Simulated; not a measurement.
A set of 12 reactions (hydrolysis), with CCSD(T)/CBS values in kJ/mol:

| reaction | ΔE |
| --- | --- |
| `C[O][Ti]([F])([F])[SeH]` + H₂O → `C[O][Ti]([OH])([F])[F]` + H₂Se | -14.4 |
| `CCOB(C)F` + H₂O → `CB(O)F` + `CCO` | 7.5 |
| `[CH3][Ge]([F])([F])[Br]` + H₂O → `[CH3][Ge]([OH])([F])[F]` + HBr | 33.0 |
| `[CH3][W](=[NH])(=[NH])[OH]` + H₂O → `[NH]=[W](=[NH])([OH])[OH]` + CH₄ | -97.6 |
| `[NH2][Mo](=[S])(=[S])[Cl]` + H₂O → `[NH2][Mo]([OH])(=[S])=[S]` + HCl | 53.1 |
| `BSCN` + H₂O → `BSCO` + NH₃ | 8.6 |
| `C[Si]Br` + H₂O → `C[Si]O` + HBr | 6.3 |
| `SC[NH][GeH3]` + H₂O → `OC[NH][GeH3]` + H₂S | 24.4 |
| `CC(C)C(=O)CC(=O)C(C)(C)C` + H₂O → `CC(C)(C)C(=O)O` + `CC(=O)C(C)C` | -36.8 |
| `ClBBr` + H₂O → `OBCl` + HBr | -60.4 |
| `[CH3][AlH][NH][SiH2]C` + H₂O → `[CH3][AlH][OH]` + `C[SiH2]N` | -30.0 |
| `FB(F)[SiH3]` + H₂O → `OB(F)F` + SiH₄ | -148.9 |

Computed with an electronic-structure code on PBE0-D4/def2-TZVP structures; ΔE is electronic, products minus reactants. CBS: MP2 limit from def2 TZ/QZ plus the TZ coupled-cluster correction, frozen cores. This one scheme is used for every species. DFT in def2-TZVPP. B3LYP here is the variant with VWN-RPA as its local correlation; programs differ in this. Elements past krypton have def2 core potentials. For Br, Ge, Mo, Se, Ti, W outer-core shells are correlated without core-valence functions, which leaves a few kJ/mol of doubt a bond. Scalar relativity is left out up to krypton. Each species was taken in one conformer, which may not be the lowest.

(1) Give the mean, mean absolute and largest difference (level minus CCSD(T)/CBS, kJ/mol) for: PBE-D4, r2SCAN-D4, B3LYP-D4, ωB97M-V, B2PLYP, r2SCAN, PBE0, SCS-MP2/def2-TZVPP, CCSD(T)/def2-TZVPP, HF/def2-QZVPP, SCS-MP2/def2-QZVPP, HF/CBS(def2), MP2/CBS(def2), CCSD/CBS(def2). (Estimate.)

The largest T1 diagnostic in the set is 0.025, for `[NH2][Mo]([OH])(=[S])=[S]` (customary mark 0.02).

CCSD(T)/CBS is a level of theory with its own doubt, and the functionals carry their triple-zeta basis error, so these figures describe this set and don't rank the functionals.

## Answers

(1) The calculation gave: 
| level | mean | mean absolute | largest |
| --- | --- | --- | --- |
| PBE-D4 | -2.8 | 5.7 | -10.7 |
| r2SCAN-D4 | -7.6 | 7.6 | -17.2 |
| B3LYP-D4 | -6.8 | 6.9 | -13.9 |
| ωB97M-V | -7.6 | 7.6 | -12.3 |
| B2PLYP | -8.4 | 8.4 | -17.9 |
| r2SCAN | -8.7 | 8.7 | -19.5 |
| PBE0 | -5.9 | 6.8 | -21.7 |
| SCS-MP2/def2-TZVPP | -4.0 | 5.7 | -11.2 |
| CCSD(T)/def2-TZVPP | -4.5 | 4.5 | -7.6 |
| HF/def2-QZVPP | -16.8 | 16.8 | -35.9 |
| SCS-MP2/def2-QZVPP | -1.5 | 3.9 | 14.0 |
| HF/CBS(def2) | -16.8 | 16.8 | -35.9 |
| MP2/CBS(def2) | 5.1 | 5.9 | 25.5 |
| CCSD/CBS(def2) | -2.3 | 2.4 | -7.9 |

Wall-clock times of runs on species here (2 to 30 atoms): PBE-D4/def2-TZVPP single point (35 runs), 0.2 to 9 s each on 2 to 11 threads, plus one NVIDIA H100 GPU for 6 of the runs; r2SCAN-D4/def2-TZVPP single point (35 runs), 0.45 to 9.5 s each on 2 to 11 threads, plus one NVIDIA H100 GPU for 6 of the runs; MP2/def2-QZVPP single point (24 runs), 3.9 to 42 s each on 2 to 11 threads, plus one NVIDIA H100 GPU for 6 of the runs; PBE0-D4/def2-TZVP vibrational analysis (27 runs), 0.8 s to 4.7 min each on 2 to 4 threads. They ran on various AMD EPYC, Arm Neoverse and Intel Xeon processors (where recorded). Some hosts and some GPUs were shared, so the times are rough. The program was a development build.
